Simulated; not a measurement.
Reactions of CH$_{3}$GeN (`N#[C][GeH3]`).

Program: an electronic-structure code. Geometries: PBE0-D4/def2-TZVP. ΔE: electronic, gas phase. CCSD(T)/CBS adds triple-zeta CCSD(T) − MP2 to the extrapolated MP2 energy (def2 sets, frozen cores). This one scheme is used for every species, atoms too. Functionals use def2-TZVPP. B3LYP here is the variant with VWN-RPA as its local correlation; programs differ in this. No spin–orbit coupling; open shells (•) take unrestricted orbitals. Spin–orbit coupling would lower the free atoms: a little for Cl. Bonds to Ge are less sure, by a few kJ/mol each and by 10 to 20 or more in all where they break to atoms, as the def2 sets lack core-valence functions. Scalar relativity is left out up to krypton. One conformer a species, not always the lowest.

| reaction | PBE0-D4 (eV) | PBE-D4 (eV) | B3LYP-D4 (eV) | ωB97X-V (eV) |
| --- | --- | --- | --- | --- |
| `N#[C][GeH3]` + `[SiH3]S` → `[SiH3][S][GeH3]` + `C#N` | -0.31 | -0.31 | -0.28 | -0.24 |
| `N#[C][GeH3]` + `[SH][GeH3]` → `N#C[S][GeH3]` + GeH₄ | 0.44 | 0.36 | 0.45 | 0.54 |
| `N#[C][GeH3]` + `BOC[SiH2]C` → `BO[CH2][GeH3]` + `C[SiH2]C#N` | -0.10 | -0.11 | -0.11 | -0.08 |
| `N#[C][GeH3]` + Cl• → `N#[C][GeH2]`• + HCl | -0.82 | -0.93 | -0.74 | -0.67 |
| `N#[C][GeH3]` → `C#N` + `[GeH2]` | 2.07 | 1.96 | 1.84 | 2.08 |

Question: Give the CCSD(T)/CBS values in the same order. (An estimate is asked.)

Answer: Computed: -0.28, 0.59, -0.11, -0.70, 2.01 eV.

Largest T1 diagnostic: 0.020, for `N#[C][GeH2]`•.

Wall times of runs on species here (2 to 14 atoms): PBE-D4/def2-TZVPP single point (13 runs), 0.25 to 3.2 s each; B3LYP-D4/def2-TZVPP single point (13 runs), 0.25 to 6.5 s each; PBE0-D4/def2-TZVP relaxation (13 runs), 0.65 to 33 s each; PBE0-D4/def2-TZVP vibrational analysis (12 runs), 1.5 s to 3.7 min each. They ran on 2 to 4 threads of various AMD EPYC and Arm Neoverse processors (where recorded). Some hosts were shared with other jobs. The program was a development build.
